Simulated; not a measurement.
Isolated molecules relaxed with PBE0-D4/def2-TZVP; ΔE leaves out vibrations. CBS: MP2 limit from def2 TZ/QZ plus the TZ coupled-cluster correction, frozen cores. Functionals use def2-TZVPP. For Ge outer-core shells are correlated without core-valence functions, which leaves a few kJ/mol of doubt a bond. Scalar relativity is left out up to krypton. One conformer a species, not always the lowest.

Reaction (redistribution): `[CH3][GeH]([F])[SH]` + `BB(C)C` → `[BH2][GeH]([CH3])[F]` + `CB(C)S`

`[CH3][GeH]([F])[SH]`:

Cartesian coordinates in Å:
```
C 0.431 -0.666 0.930
Ge 0.252 0.650 -0.476
F 1.072 -0.034 -1.858
S -1.849 1.042 -1.027
H -0.056 -0.313 1.839
H -0.032 -1.601 0.614
H 1.488 -0.846 1.130
H 0.910 2.015 -0.234
H -2.215 -0.246 -0.917
```

`BB(C)C`:

Z-matrix (Å, degrees):
```
C
B 1 1.574
H 1 1.092 2 116.2
H 1 1.101 2 105.3 3 -117.4
H 1 1.094 2 112.9 3 127.4
C 2 1.574 1 117.9 3 -157.0
B 2 1.652 1 121.0 3 23.0
H 6 1.101 2 105.3 1 85.5
H 6 1.092 2 116.2 1 -157.1
H 6 1.094 2 112.8 1 -29.7
H 7 1.202 2 122.3 1 86.1
H 7 1.202 2 122.3 1 -93.9
```

`[BH2][GeH]([CH3])[F]`:

Cartesian coordinates in Å:
```
B 0.378 1.595 -1.008
Ge -0.571 -0.111 -0.366
C 0.348 -1.092 1.044
F -2.126 0.325 0.328
H -0.118 2.673 -0.882
H 1.455 1.514 -1.520
H -0.927 -1.056 -1.536
H -0.273 -1.930 1.361
H 0.532 -0.444 1.902
H 1.303 -1.474 0.678
```

`CB(C)S`:

Cartesian coordinates in Å:
```
C 0.589 1.010 0.646
B -0.136 -0.284 0.143
C -0.423 -0.516 -1.382
S -0.662 -1.585 1.263
H 0.241 1.898 0.108
H 1.657 0.918 0.408
H 0.511 1.198 1.719
H -0.796 -1.510 -1.638
H -1.168 0.216 -1.716
H 0.474 -0.318 -1.978
H -0.287 -1.028 2.427
```

| level | ΔE (kcal/mol) |
| --- | --- |
| r2SCAN-D4 | -7.6 |
| PBE0 | -7.9 |
| HF/def2-TZVPP | -7.1 |
| MP2/CBS(def2) | -9.3 |

**Question.** What does CCSD(T)/CBS give? (Estimate.)

**Answer.** The calculation gave: -9.2 kcal/mol. The listed levels differ from it by 1.6, 1.3, 2.1, -0.1 kcal/mol.

Largest T1 diagnostic among the species: 0.012.

In def2-TZVPP, CCSD(T) changes the Hartree–Fock value by −2.3 kcal/mol (the triples alone add −0.3 kcal/mol) and MP2 changes it by −2.5 kcal/mol.

CCSD(T)/CBS has its own doubt, a few kJ/mol and more with outer-core shells, so smaller differences from it don't rank the levels.

Wall-clock times of runs on species here (9 to 12 atoms): PBE0-D4/def2-TZVPP single point (4 runs), 1.6 to 3.9 s each; r2SCAN-D4/def2-TZVPP single point (4 runs), 2 to 6.5 s each; PBE0-D4/def2-TZVP relaxation (4 runs), 12 to 45 s each; CCSD(T)/def2-TZVPP single point (4 runs), 47 s to 5.7 min each; PBE0-D4/def2-TZVP vibrational analysis (3 runs), 62 s to 2.7 min each. They ran on 2 to 4 threads of various Arm Neoverse and Intel Xeon processors (where recorded). Some hosts were shared, and the program was a development build.
